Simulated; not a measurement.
Co III, 25 electrons, occupied as [Ne] 3s2 3p5 3d7 4p1 (not the ground configuration).

Method: Dirac Kohn-Sham, HCTH/407, spin-unpolarised, spherical densities, point nucleus; open shells fill j = l - 1/2 first; computed with a radial shooting solver on a logarithmic mesh with Libxc functionals.

Energy parts (eV):
total: -37834.259
kinetic: 38397.453
electron-nucleus: -90035.664
Hartree: 15417.402
exchange-correlation: -1613.450

Orbitals (lengths in bohr, moments of r in powers of bohr; r(90%) holds 90 % of the orbital's charge):
orbital  occ.  eigenvalue (eV)  r(90%)
1s1/2       2        -7621.012   0.100
2s1/2       2        -930.9821   0.395
2p1/2       2        -813.0851   0.365
2p3/2       4        -798.2156   0.369
3s1/2       2        -132.0000    1.15
3p1/2       2         -96.3396    1.22
3p3/2       3         -94.4358    1.24
3d3/2       4         -36.3317    1.57
3d5/2       3         -36.1069    1.58
4s1/2       0         -23.8447    3.41
4p1/2       1         -17.1559    4.11
4p3/2       0         -16.9991    4.14
4d3/2       0          -9.0052    5.99
4d5/2       0          -8.9928    6.00

The highest occupied level is 4p1/2 at -17.156 eV. The configuration is held as typed, so some empty levels lie below it. The density falls to 0.001 e/bohr^3 at r = 3.81 bohr. Summed over all electrons, <r^2> = 22.05 bohr^2, which gives a Langevin (diamagnetic) susceptibility term of -17.5 x 10^-6 cm^3/mol.

Run time: the run behind this took 0.12 s (wall time) on one thread (processor not recorded).
